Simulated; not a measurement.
**Nudged elastic band run: C2H4SSi**

Input:

```yaml
crystal:
  periodic: [false, false, false]
  atoms:
    - { symbol: C, position_ang: [0.115377, 1.757748, -1.637242] }
    - { symbol: C, position_ang: [0.189726, 0.955931, -0.723763] }
    - { symbol: Si, position_ang: [0.29142, -0.261994, 0.649187] }
    - { symbol: S, position_ang: [-1.254058, -1.818871, 0.197458] }
    - { symbol: H, position_ang: [0.050158, 2.46005, -2.437349] }
    - { symbol: H, position_ang: [-0.009134, 0.40462, 1.958616] }
    - { symbol: H, position_ang: [1.656564, -0.881412, 0.694168] }
    - { symbol: H, position_ang: [-1.040054, -2.616072, 1.298925] }
basis:
  gaussian: { orbitals: "6-31G" }
hamiltonian:
  xc: pbe0
  dispersion: d4
neb:
  order_check: false
  images: 7
  f_tol: 0.05
  max_iterations: 60
  optimiser: fire
  climbing: true
  final_atoms:
    - { symbol: C, position_ang: [0.09943857, 1.30469123, -0.78677671] }
    - { symbol: C, position_ang: [-0.04758711, 1.33055852, 0.4473769] }
    - { symbol: Si, position_ang: [0.78041195, -0.65253439, 0.63006333] }
    - { symbol: S, position_ang: [-0.80543677, -2.10882468, -0.15656331] }
    - { symbol: H, position_ang: [0.22153684, 1.26386931, -1.84594521] }
    - { symbol: H, position_ang: [-0.38126057, 1.80650995, 1.34777437] }
    - { symbol: H, position_ang: [1.62220535, -0.63770125, -0.65504143] }
    - { symbol: H, position_ang: [-1.48930926, -2.30656869, 1.01911206] }
  initial_path:
    images:
      - { positions_ang: [[0.115377, 1.757748, -1.637242], [0.189726, 0.955931, -0.723763], [0.29142, -0.261994, 0.649187], [-1.254058, -1.818871, 0.197458], [0.050158, 2.46005, -2.437349], [-0.009134, 0.40462, 1.958616], [1.656564, -0.881412, 0.694168], [-1.040054, -2.616072, 1.298925]] }
      - { positions_ang: [[0.10543847, 1.74771205, -1.56948535], [0.1753905, 0.93919226, -0.66710535], [0.26572047, -0.29458131, 0.69262812], [-1.2405567, -1.84325124, 0.19158444], [0.04376144, 2.45361214, -2.3617223], [0.06662488, 0.54673665, 1.68414007], [1.62057649, -0.91093141, 0.74945797], [-1.03695655, -2.63848915, 1.2805024]] }
      - { positions_ang: [[0.09549994, 1.7376761, -1.50172869], [0.16105501, 0.92245352, -0.6104477], [0.24002094, -0.32716861, 0.73606925], [-1.2270554, -1.86763147, 0.18571089], [0.03736488, 2.44717428, -2.28609561], [0.14238376, 0.6888533, 1.40966413], [1.58458898, -0.94045081, 0.80474794], [-1.0338591, -2.66090629, 1.26207979]] }
      - { positions_ang: [[0.0855614, 1.72764015, -1.43397204], [0.14671951, 0.90571477, -0.55379005], [0.21432142, -0.35975592, 0.77951037], [-1.21355411, -1.89201171, 0.17983733], [0.03096832, 2.44073642, -2.21046891], [0.21814264, 0.83096995, 1.1351882], [1.54860147, -0.96997022, 0.86003791], [-1.03076166, -2.68332344, 1.24365719]] }
      - { positions_ang: [[0.07562287, 1.7176042, -1.36621539], [0.13238401, 0.88897603, -0.4971324], [0.18862189, -0.39234323, 0.8229515], [-1.20005281, -1.91639195, 0.17396378], [0.02457176, 2.43429856, -2.13484222], [0.29390152, 0.9730866, 0.86071226], [1.51261396, -0.99948963, 0.91532788], [-1.02766421, -2.70574058, 1.22523458]] }
      - { positions_ang: [[0.0815768, 1.61437596, -1.22135572], [0.08739123, 0.99937165, -0.26100508], [0.3365694, -0.45739102, 0.77472946], [-1.1013988, -1.96450013, 0.09133201], [0.07381303, 2.14169125, -2.06261796], [0.125111, 1.18144243, 0.98247779], [1.54001181, -0.90904253, 0.52273555], [-1.14307547, -2.60594761, 1.17370395]] }
      - { positions_ang: [[0.08753072, 1.51114772, -1.07649605], [0.04239845, 1.10976727, -0.02487775], [0.48451692, -0.52243881, 0.72650742], [-1.00274479, -2.01260831, 0.00870023], [0.1230543, 1.84908393, -1.99039371], [-0.04367953, 1.38979827, 1.10424332], [1.56740966, -0.81859544, 0.13014322], [-1.25848674, -2.50615463, 1.12217332]] }
      - { positions_ang: [[0.09348465, 1.40791947, -0.93163638], [-0.00259433, 1.2201629, 0.21124957], [0.63246443, -0.5874866, 0.67828537], [-0.90409078, -2.0607165, -0.07393154], [0.17229557, 1.55647662, -1.91816946], [-0.21247005, 1.59815411, 1.22600885], [1.59480751, -0.72814834, -0.26244911], [-1.373898, -2.40636166, 1.07064269]] }
      - { positions_ang: [[0.09943857, 1.30469123, -0.78677671], [-0.04758711, 1.33055852, 0.4473769], [0.78041195, -0.65253439, 0.63006333], [-0.80543677, -2.10882468, -0.15656331], [0.22153684, 1.26386931, -1.84594521], [-0.38126057, 1.80650995, 1.34777437], [1.62220535, -0.63770125, -0.65504143], [-1.48930926, -2.30656869, 1.01911206]] }
```

Command:

```bash
$ dft run input.yaml --threads 1 --pin off --max-ram 2048MiB --backend cpu --events-out ev --progress --plain --runs-dir out
```

Output, in part (warnings, iteration lines):

```
NEB end point (image 0): max|allowed force component| = 9.953e-3 eV/Å (the criterion of neb.relax_end_points is 1.000e-2)
NEB end point (image 8): max|allowed force component| = 2.134e-2 eV/Å (the criterion of neb.relax_end_points is 1.000e-2)
NEB iter   1: max|band force component| = 1.423e1 eV/Å  barrier→ = 5.6018 eV  barrier← = 4.4531 eV  Δτ_max = 0.2000 Å  (211 SCF iters)
NEB iter   2: max|band force component| = 2.008e1 eV/Å  barrier→ = 5.8311 eV  barrier← = 4.6824 eV  Δτ_max = 0.0763 Å  (212 SCF iters)
NEB iter   3: max|band force component| = 7.796e0 eV/Å  barrier→ = 3.6210 eV  barrier← = 2.4723 eV  Δτ_max = 0.1027 Å  (202 SCF iters)
NEB iter   4: max|band force component| = 1.778e1 eV/Å  barrier→ = 4.2179 eV  barrier← = 3.0693 eV  Δτ_max = 0.0169 Å  (201 SCF iters)
NEB iter   5: max|band force component| = 1.272e1 eV/Å  barrier→ = 3.8044 eV  barrier← = 2.6558 eV  Δτ_max = 0.0291 Å  (163 SCF iters)
NEB iter   6: max|band force component| = 5.511e0 eV/Å  barrier→ = 3.4266 eV  barrier← = 2.2779 eV  Δτ_max = 0.0342 Å  (178 SCF iters)
NEB iter   7: max|band force component| = 3.130e0 eV/Å  barrier→ = 3.3788 eV  barrier← = 2.2301 eV  Δτ_max = 0.0008 Å  (192 SCF iters)
NEB iter   8: max|band force component| = 3.024e0 eV/Å  barrier→ = 3.3732 eV  barrier← = 2.2246 eV  Δτ_max = 0.0016 Å  (133 SCF iters)
NEB iter   9: max|band force component| = 2.884e0 eV/Å  barrier→ = 3.3628 eV  barrier← = 2.2142 eV  Δτ_max = 0.0023 Å  (142 SCF iters)
NEB iter  10: max|band force component| = 2.877e0 eV/Å  barrier→ = 3.3489 eV  barrier← = 2.2003 eV  Δτ_max = 0.0031 Å  (145 SCF iters)
NEB iter  11: max|band force component| = 2.868e0 eV/Å  barrier→ = 3.3332 eV  barrier← = 2.1846 eV  Δτ_max = 0.0039 Å  (150 SCF iters)
NEB iter  12: max|band force component| = 2.857e0 eV/Å  barrier→ = 3.3175 eV  barrier← = 2.1688 eV  Δτ_max = 0.0047 Å  (158 SCF iters)
NEB iter  13: max|band force component| = 2.843e0 eV/Å  barrier→ = 3.3030 eV  barrier← = 2.1543 eV  Δτ_max = 0.0061 Å  (160 SCF iters)
NEB iter  14: max|band force component| = 2.823e0 eV/Å  barrier→ = 3.2890 eV  barrier← = 2.1404 eV  Δτ_max = 0.0079 Å  (169 SCF iters)
NEB iter  15: max|band force component| = 2.796e0 eV/Å  barrier→ = 3.2755 eV  barrier← = 2.1268 eV  Δτ_max = 0.0101 Å  (166 SCF iters)
NEB iter  16: max|band force component| = 2.760e0 eV/Å  barrier→ = 3.2606 eV  barrier← = 2.1119 eV  Δτ_max = 0.0126 Å  (175 SCF iters)
NEB iter  17: max|band force component| = 2.709e0 eV/Å  barrier→ = 3.2411 eV  barrier← = 2.0925 eV  Δτ_max = 0.0157 Å  (185 SCF iters)
NEB iter  18: max|band force component| = 2.640e0 eV/Å  barrier→ = 3.2151 eV  barrier← = 2.0665 eV  Δτ_max = 0.0194 Å  (184 SCF iters)
NEB iter  19: max|band force component| = 2.542e0 eV/Å  barrier→ = 3.1849 eV  barrier← = 2.0363 eV  Δτ_max = 0.0238 Å  (187 SCF iters)
NEB iter  20: max|band force component| = 2.406e0 eV/Å  barrier→ = 3.1572 eV  barrier← = 2.0085 eV  Δτ_max = 0.0292 Å  (192 SCF iters)
NEB iter  21: max|band force component| = 2.216e0 eV/Å  barrier→ = 3.1354 eV  barrier← = 1.9868 eV  Δτ_max = 0.0351 Å  (193 SCF iters)
NEB iter  22: max|band force component| = 1.958e0 eV/Å  barrier→ = 3.1138 eV  barrier← = 1.9651 eV  Δτ_max = 0.0414 Å  (193 SCF iters)
NEB iter  23: max|band force component| = 1.676e0 eV/Å  barrier→ = 3.0885 eV  barrier← = 1.9399 eV  Δτ_max = 0.0481 Å  (189 SCF iters)
NEB iter  24: max|band force component| = 1.525e0 eV/Å  barrier→ = 3.0706 eV  barrier← = 1.9219 eV  Δτ_max = 0.0544 Å  (189 SCF iters)
NEB iter  25: max|band force component| = 1.514e0 eV/Å  barrier→ = 3.0609 eV  barrier← = 1.9123 eV  Δτ_max = 0.0593 Å  (189 SCF iters)
NEB iter  26: max|band force component| = 1.393e0 eV/Å  barrier→ = 3.0434 eV  barrier← = 1.8948 eV  Δτ_max = 0.0625 Å  (190 SCF iters)
NEB iter  27: max|band force component| = 1.243e0 eV/Å  barrier→ = 3.0242 eV  barrier← = 1.8756 eV  Δτ_max = 0.0635 Å  (190 SCF iters)
NEB iter  28: max|band force component| = 1.320e0 eV/Å  barrier→ = 2.9828 eV  barrier← = 1.8341 eV  Δτ_max = 0.0676 Å  (189 SCF iters)
NEB iter  29: max|band force component| = 1.409e0 eV/Å  barrier→ = 2.9100 eV  barrier← = 1.7613 eV  Δτ_max = 0.0074 Å  (189 SCF iters)
NEB iter  30: max|band force component| = 1.358e0 eV/Å  barrier→ = 2.8954 eV  barrier← = 1.7468 eV  Δτ_max = 0.0147 Å  (168 SCF iters)
NEB iter  31: max|band force component| = 1.256e0 eV/Å  barrier→ = 2.8730 eV  barrier← = 1.7243 eV  Δτ_max = 0.0214 Å  (182 SCF iters)
NEB iter  32: max|band force component| = 1.106e0 eV/Å  barrier→ = 2.8388 eV  barrier← = 1.6902 eV  Δτ_max = 0.0274 Å  (179 SCF iters)
NEB iter  33: max|band force component| = 9.151e-1 eV/Å  barrier→ = 2.7990 eV  barrier← = 1.6504 eV  Δτ_max = 0.0322 Å  (182 SCF iters)
NEB iter  34: max|band force component| = 8.138e-1 eV/Å  barrier→ = 2.7546 eV  barrier← = 1.6060 eV  Δτ_max = 0.0356 Å  (184 SCF iters)
NEB iter  35: max|band force component| = 9.180e-1 eV/Å  barrier→ = 2.7072 eV  barrier← = 1.5585 eV  Δτ_max = 0.0409 Å  (188 SCF iters)
NEB iter  36: max|band force component| = 9.877e-1 eV/Å  barrier→ = 2.6522 eV  barrier← = 1.5035 eV  Δτ_max = 0.0438 Å  (187 SCF iters)
NEB iter  37: max|band force component| = 9.549e-1 eV/Å  barrier→ = 2.5871 eV  barrier← = 1.4385 eV  Δτ_max = 0.0580 Å  (188 SCF iters)
NEB iter  38: max|band force component| = 9.282e-1 eV/Å  barrier→ = 2.5068 eV  barrier← = 1.3581 eV  Δτ_max = 0.0748 Å  (184 SCF iters)
NEB iter  39: max|band force component| = 1.203e0 eV/Å  barrier→ = 2.5031 eV  barrier← = 1.3545 eV  Δτ_max = 0.0126 Å  (187 SCF iters)
NEB iter  40: max|band force component| = 1.923e0 eV/Å  barrier→ = 2.5059 eV  barrier← = 1.3572 eV  Δτ_max = 0.0050 Å  (170 SCF iters)
NEB iter  41: max|band force component| = 7.186e-1 eV/Å  barrier→ = 2.5066 eV  barrier← = 1.3579 eV  Δτ_max = 0.0067 Å  (148 SCF iters)
NEB iter  42: max|band force component| = 1.073e0 eV/Å  barrier→ = 2.5097 eV  barrier← = 1.3610 eV  Δτ_max = 0.0028 Å  (153 SCF iters)
NEB iter  43: max|band force component| = 5.898e-1 eV/Å  barrier→ = 2.5114 eV  barrier← = 1.3627 eV  Δτ_max = 0.0039 Å  (140 SCF iters)
NEB iter  44: max|band force component| = 5.683e-1 eV/Å  barrier→ = 2.5153 eV  barrier← = 1.3667 eV  Δτ_max = 0.0019 Å  (150 SCF iters)
NEB iter  45: max|band force component| = 5.461e-1 eV/Å  barrier→ = 2.5175 eV  barrier← = 1.3688 eV  Δτ_max = 0.0037 Å  (131 SCF iters)
NEB iter  46: max|band force component| = 5.144e-1 eV/Å  barrier→ = 2.5220 eV  barrier← = 1.3734 eV  Δτ_max = 0.0055 Å  (145 SCF iters)
NEB iter  47: max|band force component| = 5.129e-1 eV/Å  barrier→ = 2.5293 eV  barrier← = 1.3806 eV  Δτ_max = 0.0074 Å  (149 SCF iters)
NEB iter  48: max|band force component| = 5.211e-1 eV/Å  barrier→ = 2.5394 eV  barrier← = 1.3908 eV  Δτ_max = 0.0093 Å  (151 SCF iters)
NEB iter  49: max|band force component| = 5.338e-1 eV/Å  barrier→ = 2.5530 eV  barrier← = 1.4043 eV  Δτ_max = 0.0113 Å  (168 SCF iters)
NEB iter  50: max|band force component| = 5.441e-1 eV/Å  barrier→ = 2.5704 eV  barrier← = 1.4218 eV  Δτ_max = 0.0148 Å  (168 SCF iters)
NEB iter  51: max|band force component| = 5.495e-1 eV/Å  barrier→ = 2.5942 eV  barrier← = 1.4456 eV  Δτ_max = 0.0191 Å  (170 SCF iters)
NEB iter  52: max|band force component| = 5.432e-1 eV/Å  barrier→ = 2.6262 eV  barrier← = 1.4776 eV  Δτ_max = 0.0242 Å  (179 SCF iters)
NEB iter  53: max|band force component| = 5.155e-1 eV/Å  barrier→ = 2.6675 eV  barrier← = 1.5188 eV  Δτ_max = 0.0300 Å  (182 SCF iters)
NEB iter  54: max|band force component| = 1.237e0 eV/Å  barrier→ = 2.7186 eV  barrier← = 1.5700 eV  CI = image 4  Δτ_max = 0.0346 Å  (181 SCF iters)
NEB iter  55: max|band force component| = 1.096e0 eV/Å  barrier→ = 2.8100 eV  barrier← = 1.6613 eV  CI = image 4  Δτ_max = 0.0395 Å  (179 SCF iters)
NEB iter  56: max|band force component| = 8.415e-1 eV/Å  barrier→ = 2.9053 eV  barrier← = 1.7567 eV  CI = image 4  Δτ_max = 0.0517 Å  (180 SCF iters)
NEB iter  57: max|band force component| = 6.043e-1 eV/Å  barrier→ = 2.9342 eV  barrier← = 1.7856 eV  CI = image 4  Δτ_max = 0.0595 Å  (185 SCF iters)
NEB iter  58: max|band force component| = 1.540e0 eV/Å  barrier→ = 2.8567 eV  barrier← = 1.7080 eV  CI = image 4  Δτ_max = 0.0181 Å  (188 SCF iters)
NEB iter  59: max|band force component| = 3.155e0 eV/Å  barrier→ = 2.8639 eV  barrier← = 1.7153 eV  CI = image 4  Δτ_max = 0.0093 Å  (171 SCF iters)
NEB iter  60: max|band force component| = 8.568e-1 eV/Å  barrier→ = 2.8655 eV  barrier← = 1.7168 eV  CI = image 4  Δτ_max = 0.0115 Å  (151 SCF iters)
Error: NEB band did not converge after 60 iterations: max|band force component| = 8.57e-1 eV/Å (threshold 5.0e-2); raise `neb.max_iterations` in a new run, which can start from the last band evaluated (`neb.initial_path`, with `crystal.atoms` and `neb.final_atoms` set to its first and last images), …
```

The run ended unconverged. The band didn't meet its force threshold, so its energies are provisional: the largest band force was still 0.86 eV/Å, and over the last iterations the top stayed at 2.87 eV. The orbitals stay closed-shell, which can raise the energy where a bond breaks towards radicals; this wasn't checked here. Limits of this set-up: no polarisation functions.

Final band (atoms are numbered from 1 in the order of the input):

```csv
image,path coordinate (Å),energy (kcal/mol),Si3–H6 (Å),C2–H6 (Å)
0,0.00,0.0,1.50,2.75
1,0.24,0.6,1.50,2.65
2,0.67,7.1,1.50,2.42
3,1.21,35.2,1.52,1.95
4,1.86,66.1,1.71,1.29
5,2.43,45.7,2.16,1.08
6,3.11,36.9,2.59,1.06
7,3.89,31.6,2.73,1.06
8,4.71,26.5,2.81,1.07
```

Time of the run: 18 min on 1 thread of Intel(R) Xeon(R) 6975P-C (Granite Rapids), on a shared host, peak memory 0.22 GiB.
